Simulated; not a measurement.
Question: Species: the berkelium ion Bk69+. Configuration: [Ar] 3d10. All-electron calculation, scalar-relativistic Kohn-Sham, SCAN, spin-polarised, spherical densities, finite nucleus; meta-GGA in the generalised Kohn-Sham scheme; Fermi nuclear charge, rms radius 5.82 fm (estimated from 0.836 A^(1/3) + 0.57 fm). Program: a radial shooting solver on a logarithmic mesh with Libxc functionals. Some entries of the table are withheld. Estimate them.

orbital,occ.,eigenvalue (eV),r(max) (bohr),<r^2> (bohr^2)
1s,2,(1),0.007357,0.0002246
2s,2,-29851.63,0.04435,0.003312
2p,6,-25171.33,0.03849,0.003045
3s,2,-10830.34,0.1248,0.02047
3p,6,-9520.659,0.1283,0.02205
3d,10,(2),0.1047,0.01814

Answer: 
(1) 1s eigenvalue (eV): -136882.1
(2) 3d eigenvalue (eV): -8526.363

Cost: the calculation behind this took 0.15 s (wall time) on one thread (processor not recorded).
